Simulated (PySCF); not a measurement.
**Steps of a relaxation of [Eu(C6H6)2]3+**

[Eu(C6H6)2]3+ (singlet in the valence; each metal's 4f electrons, 6 of them, lie in its core potential, out of spins and levels; a saddle point, relaxed within its symmetry). PySCF 2.14.0, RKS PBE, Eu lcecp-1-SVP with ECP52, C def2-SVP, H def2-SVP; non-relativistic Hamiltonian with scalar-relativistic core potentials where named; density fitting; no spin-orbit coupling. Origin of the start: template. Columns: position (Å) and force (eV/Å). Energies are counted from the last step; some of the 9 steps are shown. Forces carry noise of the integration grid, about 0.01 to 0.03 eV/Å.

Run from Python with OMP_NUM_THREADS=8. Where DIIS fails, smearing, a level shift and second-order steps follow.
It took 110 s on 8 threads of Arm Neoverse V1, with other jobs on the host, from the converged density of the start.

```xyz
25
step 0  E = 1.029 eV
Eu    0.0000    0.0000    0.0000     0.00    0.00    0.00
C     1.3620    0.3649    2.1904     0.17    0.05    0.63
C     0.3649    1.3620    2.1904     0.05    0.17    0.63
C    -0.9970    0.9970    2.1904    -0.12    0.12    0.64
C    -1.3620   -0.3649    2.1904    -0.17   -0.05    0.63
C    -0.3649   -1.3620    2.1904    -0.05   -0.17    0.63
C     0.9970   -0.9970    2.1904     0.12   -0.12    0.64
H     2.4148    0.6471    2.2404     0.51    0.14    0.01
H     0.6471    2.4148    2.2404     0.14    0.51    0.01
H    -1.7678    1.7678    2.2404    -0.37    0.37    0.02
H    -2.4148   -0.6471    2.2404    -0.51   -0.14    0.01
H    -0.6471   -2.4148    2.2404    -0.14   -0.51    0.01
H     1.7678   -1.7678    2.2404     0.37   -0.37    0.02
C     1.3620   -0.3649   -2.1904     0.17   -0.05   -0.63
C     0.3649   -1.3620   -2.1904     0.05   -0.17   -0.63
C    -0.9970   -0.9970   -2.1904    -0.12   -0.12   -0.64
C    -1.3620    0.3649   -2.1904    -0.17    0.05   -0.63
C    -0.3649    1.3620   -2.1904    -0.05    0.17   -0.63
C     0.9970    0.9970   -2.1904     0.12    0.12   -0.64
H     2.4148   -0.6471   -2.2404     0.51   -0.14   -0.01
H     0.6471   -2.4148   -2.2404     0.14   -0.51   -0.01
H    -1.7678   -1.7678   -2.2404    -0.37   -0.37   -0.02
H    -2.4148    0.6471   -2.2404    -0.51    0.14   -0.01
H    -0.6471    2.4148   -2.2404    -0.14    0.51   -0.01
H     1.7678    1.7678   -2.2404     0.37    0.37   -0.02
```

```xyz
25
step 3  E = 0.177 eV
Eu    0.0000    0.0000    0.0000     0.00    0.00    0.00
C     1.3783    0.3693    2.3536    -0.03    0.00    0.08
C     0.3693    1.3783    2.3536     0.00   -0.03    0.08
C    -1.0090    1.0090    2.3536     0.02   -0.02    0.09
C    -1.3783   -0.3693    2.3536     0.03    0.00    0.08
C    -0.3693   -1.3783    2.3536     0.00    0.03    0.08
C     1.0090   -1.0090    2.3536    -0.02    0.02    0.09
H     2.4517    0.6569    2.3464    -0.16   -0.04    0.11
H     0.6569    2.4517    2.3464    -0.04   -0.16    0.11
H    -1.7948    1.7948    2.3464     0.12   -0.12    0.11
H    -2.4517   -0.6569    2.3464     0.16    0.04    0.11
H    -0.6569   -2.4517    2.3464     0.04    0.16    0.11
H     1.7948   -1.7948    2.3464    -0.12    0.12    0.11
C     1.3783   -0.3693   -2.3536    -0.03    0.00   -0.08
C     0.3693   -1.3783   -2.3536     0.00    0.03   -0.08
C    -1.0090   -1.0090   -2.3536     0.02    0.02   -0.09
C    -1.3783    0.3693   -2.3536     0.03    0.00   -0.08
C    -0.3693    1.3783   -2.3536     0.00   -0.03   -0.08
C     1.0090    1.0090   -2.3536    -0.02   -0.02   -0.09
H     2.4517   -0.6569   -2.3464    -0.16    0.04   -0.11
H     0.6569   -2.4517   -2.3464    -0.04    0.16   -0.11
H    -1.7948   -1.7948   -2.3464     0.12    0.12   -0.11
H    -2.4517    0.6569   -2.3464     0.16   -0.04   -0.11
H    -0.6569    2.4517   -2.3464     0.04   -0.16   -0.11
H     1.7948    1.7948   -2.3464    -0.12   -0.12   -0.11
```

```xyz
25
step 5  E = 0.013 eV
Eu    0.0000    0.0000    0.0000     0.00    0.00    0.00
C     1.3726    0.3678    2.4465     0.00    0.00   -0.03
C     0.3678    1.3726    2.4465     0.00    0.00   -0.03
C    -1.0048    1.0048    2.4465     0.00    0.00   -0.03
C    -1.3726   -0.3678    2.4465     0.00    0.00   -0.03
C    -0.3678   -1.3726    2.4465     0.00    0.00   -0.03
C     1.0048   -1.0048    2.4465     0.00    0.00   -0.03
H     2.4396    0.6537    2.4694     0.03    0.01    0.06
H     0.6537    2.4396    2.4694     0.01    0.03    0.06
H    -1.7859    1.7859    2.4694    -0.02    0.02    0.06
H    -2.4396   -0.6537    2.4694    -0.03   -0.01    0.06
H    -0.6537   -2.4396    2.4694    -0.01   -0.03    0.06
H     1.7859   -1.7859    2.4694     0.02   -0.02    0.06
C     1.3726   -0.3678   -2.4465     0.00    0.00    0.03
C     0.3678   -1.3726   -2.4465     0.00    0.00    0.03
C    -1.0048   -1.0048   -2.4465     0.00    0.00    0.03
C    -1.3726    0.3678   -2.4465     0.00    0.00    0.03
C    -0.3678    1.3726   -2.4465     0.00    0.00    0.03
C     1.0048    1.0048   -2.4465     0.00    0.00    0.03
H     2.4396   -0.6537   -2.4694     0.03   -0.01   -0.06
H     0.6537   -2.4396   -2.4694     0.01   -0.03   -0.06
H    -1.7859   -1.7859   -2.4694    -0.02   -0.02   -0.06
H    -2.4396    0.6537   -2.4694    -0.03    0.01   -0.06
H    -0.6537    2.4396   -2.4694    -0.01    0.03   -0.06
H     1.7859    1.7859   -2.4694     0.02    0.02   -0.06
```

Q: Where does the relaxation end?

A: It converges at step 8 in D6d:
```xyz
25
step 8  E = 0
Eu    0.0000    0.0000    0.0000
C     1.3729    0.3679    2.4687
C     0.3679    1.3729    2.4687
C    -1.0051    1.0051    2.4687
C    -1.3729   -0.3679    2.4687
C    -0.3679   -1.3729    2.4687
C     1.0051   -1.0051    2.4687
H     2.4397    0.6537    2.5211
H     0.6537    2.4397    2.5211
H    -1.7860    1.7860    2.5211
H    -2.4397   -0.6537    2.5211
H    -0.6537   -2.4397    2.5211
H     1.7860   -1.7860    2.5211
C     1.3729   -0.3679   -2.4687
C     0.3679   -1.3729   -2.4687
C    -1.0051   -1.0051   -2.4687
C    -1.3729    0.3679   -2.4687
C    -0.3679    1.3729   -2.4687
C     1.0051    1.0051   -2.4687
H     2.4397   -0.6537   -2.5211
H     0.6537   -2.4397   -2.5211
H    -1.7860   -1.7860   -2.5211
H    -2.4397    0.6537   -2.5211
H    -0.6537    2.4397   -2.5211
H     1.7860    1.7860   -2.5211
```

Q: How did the contacts change?

A: 
```json
{"contact": "Eu1–C4 (C6H6)", "start (Å)": "2.605", "end (Å)": "2.849"}
{"contact": "Eu1–C16 (C6H6)", "start (Å)": "2.605", "end (Å)": "2.849"}
```


An lcecp potential fixes the number of 4f electrons, so in runs with it no electron can move into or out of that shell.
